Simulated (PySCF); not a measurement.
Compound: (Me)2Al-S-SiH3, C₂H₉AlSSi.
Structure used (PBE0-D3(BJ)/def2-SVP), in Å, numbered top down from 1:
```xyz
14
C2H9AlSSi angstrom
Al    -0.202    0.294    0.688
C     -0.751    0.994    2.423
C      0.961    1.206   -0.590
S     -1.018   -1.691    0.176
Si    -0.151   -2.033   -1.755
H     -1.716    1.523    2.330
H     -0.024    1.716    2.828
H     -0.896    0.193    3.166
H      0.546    1.203   -1.612
H      1.945    0.709   -0.650
H      1.140    2.254   -0.300
H     -0.570   -3.397   -2.186
H      1.342   -1.974   -1.711
H     -0.628   -1.039   -2.764
```

Computed at PBE0/pcSseg-1 (pcSseg-2 on Al) (PySCF, non-relativistic), with Q(27Al) = 0.1466 b, Q(33S) = −0.0678 b: Al1, 27Al (I = 5/2): χzz = 42.89 MHz, η = 0.571; S4, 33S (I = 3/2): χzz = -19.15 MHz, η = 0.687.

Find the zero-field quadrupole resonance frequencies of 27Al at Al1.

From the eigenvalues of H = χ/[4I(2I − 1)] × [3Iz² − I(I + 1) + η(Ix² − Iy²)], steps between neighbouring levels, labelled as for η = 0: ±1/2↔±3/2 8.397 MHz, ±3/2↔±5/2 12.18 MHz (aluminium bonded to 2 C and S).

Find the zero-field quadrupole resonance frequencies of 33S at S4.

From ν = (|χ|/2)√(1 + η²/3): ν = 10.30 MHz (sulfur bonded to Al and Si).

In a crystal, neighbours and librations shift these lines. Geometry: PBE0-D3(BJ)/def2-SVP, one conformer, isolated molecule. With so small a basis the couplings can be 20 % off.

These values come from a run that also computed NMR shieldings. On one thread, Intel Xeon at 2.50 GHz (x86_64), no GPU, shared host, this took 88 s wall, 65 s CPU (grids of density and orbitals included) and 0.97 GiB of memory at its peak.
